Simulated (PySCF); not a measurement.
Two species compared at the same levels of theory.

First species: C4H10N2OSi.
Geometry (GFN2-xTB, Å), atoms numbered from 1 in this order:
```
atom  x, y, z in Å
O1    -3.301    1.277   -0.682
C2    -2.256    0.781   -0.339
C3    -0.924    0.829   -1.073
C4     0.111    0.346   -0.050
N5     1.201   -0.377   -0.635
Si6    2.730   -0.571    0.133
C7    -0.739   -0.479    0.953
N8    -2.063    0.056    0.785
H9    -0.979    0.144   -1.922
H10   -0.721    1.825   -1.458
H11    0.537    1.205    0.475
H12    0.877   -1.121   -1.236
H13    2.688   -1.327    1.396
H14    3.209    0.781    0.415
H15    3.530   -1.286   -0.855
H16   -0.702   -1.545    0.688
H17   -0.389   -0.368    1.981
H18   -2.819   -0.164    1.413
```

Second species: C5H7FSSi.
SMILES: `C#C/C=C(\[SiH2]F)SC`

Levels: B3LYP/def2-SVPD for HOMO energy, LUMO energy, HOMO–LUMO gap and static isotropic polarisability; TDDFT B3LYP/def2-SVPD for lowest singlet excitation; TDA B3LYP/def2-SVPD for lowest triplet excitation (Tamm–Dancoff). Geometries: GFN2-xTB. Each species is one conformer at its optimised geometry, gas phase, non-relativistic unless stated; the electronic structure was computed with PySCF and density fitting.

Dipoles, sizes and rotational constants follow the conformer. The torsions of the flexible species, by atom-mapped SMILES:
- `[CH:1]#[C:2]/[CH:3]=[C:4](\[SiH2:5][F:6])[S:7][CH3:8]`: C3–C4–Si5–F6 -122°, C3–C4–S7–C8 162°

The conformers of `O=C1C[C@H](N[SiH3])CN1` aren't listed.

Values for the first species:

- HOMO energy: -6.79 eV
- LUMO energy: -0.20 eV
- HOMO–LUMO gap: 6.59 eV
- Lowest singlet excitation: 5.60 eV
- Lowest triplet excitation (Tamm–Dancoff): 5.19 eV
- Static isotropic polarisability: 91.1 au

(1) Estimate the same properties for the second species, and the change in each.

Answers

(1) 
| property | first | second | second less first |
| --- | --- | --- | --- |
| HOMO energy | -6.79 eV | -6.10 eV | +0.69 eV |
| LUMO energy | -0.20 eV | -1.85 eV | -1.65 eV |
| HOMO–LUMO gap | 6.59 eV | 4.25 eV | -2.34 eV |
| lowest singlet excitation | 5.60 eV | 3.89 eV | -1.71 eV |
| lowest triplet excitation (Tamm–Dancoff) | 5.19 eV | 2.59 eV | -2.60 eV |
| static isotropic polarisability | 91.1 au | 113.7 au | +22.6 au |

On the first: The polarisability is 13.50 Å³ as a volume (1 au = 0.148185 Å³), or 1.30 au for each of the 70 electrons. S1 lies 0.99 eV below the HOMO–LUMO gap; its leading configuration is HOMO→LUMO+1, weight 0.49.

On the second: The polarisability is 16.85 Å³ as a volume (1 au = 0.148185 Å³), or 1.50 au for each of the 76 electrons. S1 lies 0.36 eV below the HOMO–LUMO gap; its leading configuration is HOMO→LUMO, weight 0.94.

Timing: of two timed runs behind this (TDDFT B3LYP/def2-SVPD; inputs of 15 to 18 atoms), the shorter took 76 s of wall time and the longer 1.9 min, on one thread of Intel Xeon at 2.5 GHz or Intel Xeon at 2.7 GHz. The hosts were shared with other jobs.
